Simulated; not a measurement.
Results of a calculation; reference values are marked as such.
Problem. The mean radii <r> (bohr) of the occupied orbitals of an atom or ion are listed with their occupations. Level of theory: scalar-relativistic Kohn-Sham, PBEsol, spin-polarised, spherical densities, finite nucleus; Fermi nuclear charge, rms radius of each element as measured or else 0.836 A^(1/3) + 0.57 fm (a radial shooting solver on a logarithmic mesh with Libxc functionals).

| orbital | occ. | <r> |
|---|---|---|
| 1s up | 1 | 0.01554 |
| 1s down | 1 | 0.01554 |
| 2s up | 1 | 0.06540 |
| 2s down | 1 | 0.06540 |
| 2p up | 3 | 0.05968 |
| 2p down | 3 | 0.05968 |
| 3s up | 1 | 0.1687 |
| 3s down | 1 | 0.1687 |
| 3p up | 3 | 0.1710 |
| 3p down | 3 | 0.1710 |
| 3d up | 5 | 0.1550 |
| 3d down | 5 | 0.1550 |
| 4s up | 1 | 0.3695 |
| 4s down | 1 | 0.3695 |
| 4p up | 3 | 0.3944 |
| 4p down | 3 | 0.3943 |
| 4d up | 5 | 0.4122 |
| 4d down | 5 | 0.4118 |
| 4f up | 7 | 0.4219 |
| 4f down | 7 | 0.4207 |
| 5s up | 1 | 0.7739 |
| 5s down | 1 | 0.7717 |
| 5p up | 3 | 0.8510 |
| 5p down | 2 | 0.8494 |
| 5d up | 2 | 0.9629 |

Name the element and its charge. Open shells, if any, are filled with parallel spins first.

Solution. Z = 84, polonium, charge +15: Po15+ in [Kr] 4d10 4f14 5s2 5p5 5d2. The 1s radius gives Z: for a bare nucleus <r> = (2 gamma + 1)/(2Z) with gamma = sqrt(1 - (Z/c)^2), 0.01536 bohr for Z = 84, and screening makes it slightly larger (0.01554 here). The occupations add up to 69, and the charge is Z minus that.

Cost: the run behind this needed 0.29 s on one thread (processor not recorded).
